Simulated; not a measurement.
Results of a calculation; reference values are marked as such.
All-electron atom: Ne III in [He] 2s1.5 2p4 3s0.5 (fractional occupations, a model configuration). Code: a radial shooting solver on a logarithmic mesh with Libxc functionals. Model: non-relativistic Kohn-Sham, LDA (Slater exchange, Perdew-Wang correlation), spin-polarised, spherical densities, point nucleus; open shells are filled with parallel spins first.

Normalised radial functions P(r) = r R(r), r in bohr:

| r | 1s up | 2p down | 3s down |
|---|---|---|---|
| 0.01153 | 0.6209 | 0.0042 | 0.0546 |
| 0.013 | 0.6899 | 0.0053 | 0.0607 |
| 0.01465 | 0.7651 | 0.0067 | 0.0672 |
| 0.01639 | 0.8411 | 0.0083 | 0.0739 |
| 0.01848 | 0.9288 | 0.0104 | 0.0815 |
| 0.02083 | 1.0230 | 0.0131 | 0.0897 |
| 0.02349 | 1.1234 | 0.0164 | 0.0983 |
| 0.02649 | 1.2294 | 0.0206 | 0.1074 |
| 0.02986 | 1.3405 | 0.0258 | 0.1169 |
| 0.0334 | 1.4477 | 0.0317 | 0.1259 |
| 0.03766 | 1.5648 | 0.0395 | 0.1355 |
| 0.04246 | 1.6825 | 0.0490 | 0.1450 |
| 0.04788 | 1.7983 | 0.0607 | 0.1539 |
| 0.05398 | 1.9093 | 0.0750 | 0.1620 |
| 0.06086 | 2.0119 | 0.0922 | 0.1687 |
| 0.06862 | 2.1022 | 0.1131 | 0.1735 |
| 0.07676 | 2.1716 | 0.1362 | 0.1758 |
| 0.08654 | 2.2257 | 0.1654 | 0.1752 |
| 0.09758 | 2.2544 | 0.1999 | 0.1707 |
| 0.11 | 2.2534 | 0.2402 | 0.1615 |
| 0.124 | 2.2194 | 0.2867 | 0.1469 |
| 0.1399 | 2.1500 | 0.3398 | 0.1262 |
| 0.1564 | 2.0526 | 0.3953 | 0.1008 |
| 0.1764 | 1.9145 | 0.4610 | 0.0671 |
| 0.1989 | 1.7450 | 0.5325 | 0.0265 |
| 0.2242 | 1.5500 | 0.6087 | -0.0203 |
| 0.2528 | 1.3376 | 0.6878 | -0.0722 |
| 0.285 | 1.1176 | 0.7676 | -0.1272 |
| 0.3188 | 0.9149 | 0.8400 | -0.1792 |
| 0.3595 | 0.7101 | 0.9121 | -0.2324 |
| 0.4053 | 0.5270 | 0.9746 | -0.2791 |
| 0.457 | 0.3718 | 1.0235 | -0.3151 |
| 0.5152 | 0.2480 | 1.0549 | -0.3359 |
| 0.5809 | 0.1553 | 1.0652 | -0.3371 |
| 0.6498 | 0.0941 | 1.0539 | -0.3177 |
| 0.7326 | 0.0510 | 1.0183 | -0.2726 |
| 0.826 | 0.0253 | 0.9591 | -0.2019 |
| 0.9314 | 0.0114 | 0.8786 | -0.1071 |
| 1.05 | 0.0046 | 0.7807 | 0.0080 |
| 1.184 | 0.0016 | 0.6710 | 0.1372 |
| 1.335 | 0.0005 | 0.5556 | 0.2718 |
| 1.493 | 0.0001 | 0.4489 | 0.3933 |
| 1.684 | 0.0000 | 0.3418 | 0.5089 |
| 1.898 | 0.0000 | 0.2474 | 0.5991 |
| 2.14 | 0.0000 | 0.1692 | 0.6556 |
| 2.413 | 0.0000 | 0.1087 | 0.6729 |
| 2.721 | 0.0000 | 0.0650 | 0.6500 |
| 3.043 | 0.0000 | 0.0375 | 0.5956 |
| 3.431 | 0.0000 | 0.0190 | 0.5099 |
| 3.869 | 0.0000 | 0.0087 | 0.4077 |
| 4.362 | 0.0000 | 0.0036 | 0.3026 |
| 4.918 | 0.0000 | 0.0013 | 0.2071 |
| 5.545 | 0.0000 | 0.0004 | 0.1295 |
| 6.202 | 0.0000 | 0.0001 | 0.0763 |
| 6.993 | 0.0000 | 0.0000 | 0.0390 |
| 7.884 | 0.0000 | 0.0000 | 0.0176 |
| 8.89 | 0.0000 | 0.0000 | 0.0070 |

1s up: eigenvalue -885.43 eV, 0 radial nodes, <r> = 0.159 bohr, 90 % of the charge inside 0.284 bohr. 2p down: eigenvalue -57.549 eV, 0 radial nodes, <r> = 0.806 bohr, 90 % of the charge inside 1.36 bohr. 3s down (empty): eigenvalue -17.822 eV, 2 radial nodes at r = 0.213, 1.04 bohr, <r> = 2.72 bohr, 90 % of the charge inside 4.04 bohr.

The calculation behind this took 0.07 s on one thread (processor not recorded).
